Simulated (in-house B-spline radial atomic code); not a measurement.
**Binding energies in the radon ion Rn⁷⁺**

NIST's tabulated ground configuration is [Xe] 4f14 5d10 6s1; each binding energy is the energy of the ion with one electron taken from that subshell, relaxed, less that of the parent. Level of theory: Dirac-Hartree-Fock, average of configuration, Fermi nucleus of rms radius 5.6915 fm; calculated with a radial B-spline atomic code at the basis-set limit. Energies include first-order Breit, QED and recoil terms.

```csv
subshell,X-ray name,binding energy (eV),-ε (eV),relaxation (eV)
2p1/2,L2,17428.4,17566.6,61.4
2p3/2,L3,14709.4,14812.0,56.6
3p1/2,M2,4255.3,4302.3,31.6
3d3/2,M4,3112.3,3150.6,32.3
3d5/2,M5,2984.3,3019.7,31.4
4p1/2,N2,1051.8,1067.1,11.9
4p3/2,N3,894.4,906.5,10.4
4d3/2,N4,662.1,673.4,10.5
4d5/2,N5,632.8,643.2,10.1
4f5/2,N6,327,337.2,10.4
4f7/2,N7,320.2,329.9,10.2
5p1/2,O2,256.9,259.9,2.4
5p3/2,O3,224,226.1,1.9
5d3/2,O4,142.6,144.1,1.5
5d5/2,O5,138,139.3,1.3
6s,P1,102.2,102.6,0.2
```

Relaxation = -ε minus the binding energy without Breit, QED and recoil terms.

Emission lines follow as differences of binding energies, with λ = 12398.42 eV·Å / E:

```tsv
line	holes	energy (eV)	wavelength (Å)
L3-M5	2p3/2 → 3d5/2	11725.1	1.0574
L2-M4	2p1/2 → 3d3/2	14316.1	0.86605
L2-N4	2p1/2 → 4d3/2	16766.3	0.73948
M5-N7	3d5/2 → 4f7/2	2664.1	4.6539
M4-N6	3d3/2 → 4f5/2	2785.3	4.4514
```

Problem. What does it cost to remove both a 4d5/2 and a 4f5/2 electron?

Solution. 999.77 eV, which is 40.04 eV more than the two single binding energies together.

Problem. What does it cost to remove both a 4f5/2 and a 6s electron?

Solution. 446.21 eV, which is 17.03 eV more than the two single binding energies together.

Problem. What does it cost to remove both a 2p3/2 and a 5p1/2 electron?

Solution. 14996 eV, which is 29.69 eV more than the two single binding energies together.

Time and hardware: 36 timed runs behind this took 1 to 1.5 s of wall time each (median 1.2 s), on one thread (processor not recorded).
